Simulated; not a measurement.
I2+, configuration [Kr] 4d10 5p3 6s2 (not the ground configuration). All-electron calculation, Dirac Kohn-Sham, PBEsol, spin-unpolarised, spherical densities, finite nucleus; open shells fill j = l - 1/2 first; Fermi nuclear charge, rms radius 4.75 fm. Program: a radial shooting solver on a logarithmic mesh with Libxc functionals.

Normalised radial functions P(r) = r R(r) (large component), r in bohr:

r	4p3/2	6s1/2
0.002701	0.0057	0.0283
0.004262	0.0135	0.0392
0.00667	0.0305	0.0511
0.01044	0.0663	0.0601
0.01647	0.1377	0.0578
0.02578	0.2567	0.0315
0.04035	0.4079	-0.0258
0.06367	0.4815	-0.0896
0.09965	0.2475	-0.0789
0.156	-0.3602	0.0547
0.2461	-0.7179	0.1443
0.3852	0.0499	-0.0502
0.6029	1.1652	-0.2144
0.9512	1.0514	0.1121
1.489	0.3222	0.3384
2.33	0.0297	-0.1588
3.676	0.0005	-0.6150
5.754	0.0000	-0.3063
9.006	0.0000	-0.0322

4p3/2: eigenvalue -156.08 eV, 2 radial nodes at r = 0.122, 0.378 bohr, <r> = 0.799 bohr, 90 % of the charge inside 1.17 bohr. 6s1/2: eigenvalue -14.521 eV, 5 radial nodes at r = 0.0338, 0.134, 0.356, 0.850, 2.10 bohr, <r> = 3.94 bohr, 90 % of the charge inside 5.52 bohr.

Time and hardware: the run behind this took 0.24 s of wall time on one thread (processor not recorded).
